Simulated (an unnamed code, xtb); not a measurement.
Species: bromo(fluoro)methane, CH2BrF, net charge 0, singlet state. SMILES: FCBr

Atoms: F1, C2, Br3, H4, H5. Bonds: F1-C2, C2-Br3, C2-H4, C2-H5.

Optimised bond lengths (Å) and angles (degrees) at several levels: GFN2-xTB with xtb; PBE/def2-TZVP with the unnamed code; MP2/def2-TZVP with the unnamed code.

```json
[
 {"coordinate": "F1-C2", "GFN2-xTB": "1.344", "PBE/def2-TZVP": "(withheld)", "MP2/def2-TZVP": "1.362"},
 {"coordinate": "C2-Br3", "GFN2-xTB": "1.946", "PBE/def2-TZVP": "(withheld)", "MP2/def2-TZVP": "1.931"},
 {"coordinate": "C2-H4", "GFN2-xTB": "1.093", "PBE/def2-TZVP": "(withheld)", "MP2/def2-TZVP": "1.087"},
 {"coordinate": "F1-C2-Br3", "GFN2-xTB": "110.1", "PBE/def2-TZVP": "(withheld)", "MP2/def2-TZVP": "110.5"},
 {"coordinate": "F1-C2-H4", "GFN2-xTB": "109.0", "PBE/def2-TZVP": "(withheld)", "MP2/def2-TZVP": "109.4"},
 {"coordinate": "Br3-C2-H4", "GFN2-xTB": "108.1", "PBE/def2-TZVP": "(withheld)", "MP2/def2-TZVP": "107.4"},
 {"coordinate": "H4-C2-H5", "GFN2-xTB": "112.6", "PBE/def2-TZVP": "(withheld)", "MP2/def2-TZVP": "112.7"}
]
```

Question: Complete the blanks.

Answer: 
- F1-C2, PBE/def2-TZVP: 1.369
- C2-Br3, PBE/def2-TZVP: 1.959
- C2-H4, PBE/def2-TZVP: 1.096
- F1-C2-Br3, PBE/def2-TZVP: 110.9
- F1-C2-H4, PBE/def2-TZVP: 109.7
- Br3-C2-H4, PBE/def2-TZVP: 106.6
- H4-C2-H5, PBE/def2-TZVP: 113.3
